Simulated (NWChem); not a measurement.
Molecule: Si2H2, singlet; SMILES of its parts [SiH].[SiH]

```xyz
4

Si    -0.0754     1.0525     0.0000
Si     0.0754    -1.0525     0.0000
H      1.0941     2.0127     0.0000
H     -1.0941    -2.0127     0.0000
```
Atoms are numbered in this order, from 1.

Computed with NWChem. Low-valent species are run as closed-shell singlets; no triplet was tried in these runs. All runs use the structure optimised with PBE-D3(BJ)/def2-SVP. Level TPSS/def2-SVP: single points from the atomic guess with DIIS by default; each run changes one setting, and all converged runs end within 0.3 mHa of each other.

Question: Which setting needs the most SCF iterations, or fails (DIIS on 3 Fock matrices; no DIIS, 40 % damping; defaults; DIIS on 20 Fock matrices; occupation smearing of 0.005 Ha)?

Answer: no DIIS, 40 % damping, with 13 against 6 for the defaults.
```json
[
 {"setting": "defaults", "SCF iterations": "6"},
 {"setting": "no DIIS, 40 % damping", "SCF iterations": "13"},
 {"setting": "DIIS on 20 Fock matrices", "SCF iterations": "6"},
 {"setting": "DIIS on 3 Fock matrices", "SCF iterations": "7"},
 {"setting": "occupation smearing of 0.005 Ha", "SCF iterations": "6"}
]
```
